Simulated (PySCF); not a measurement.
CdI (SMILES [Cd+][I]), charge +1, singlet, at a GFN2-xTB geometry (such geometries of metal compounds can be far from the true shape) (core potentials on Cd, I).

PySCF was given this input:
```python
from pyscf import gto, scf, dft, solvent

mol = gto.Mole()
mol.atom = '''
    Cd   -0.00000000   -0.00000000   -1.34136031
    I     0.00000000    0.00000000    1.21481689
'''
mol.basis = 'def2-svp'
mol.ecp = {'Cd': 'def2-svp', 'I': 'def2-svp'}
mol.charge = 1
mol.verbose = 4
mol.build()

mf = dft.RKS(mol)
mf.xc = 'm062x'
mf = mf.PCM()
mf.with_solvent.method = 'IEF-PCM'
mf.with_solvent.eps = 35.688
mf.kernel()
```

Question: What does this run give for the HOMO-LUMO gap, nuclear repulsion energy, number of basis functions, HOMO energy, Mulliken (on the basis functions themselves) charges in atom order, total energy?

Answer: 
The HOMO-LUMO gap is 6.23 eV and the nuclear repulsion energy is 103.5095 Eh. The number of basis functions comes out as 57 and the HOMO energy is -8.94 eV. The Mulliken (on the basis functions themselves) charges in atom order is Cd1 1.35, I2 -0.35 and the total energy comes out as -465.1693 Eh.
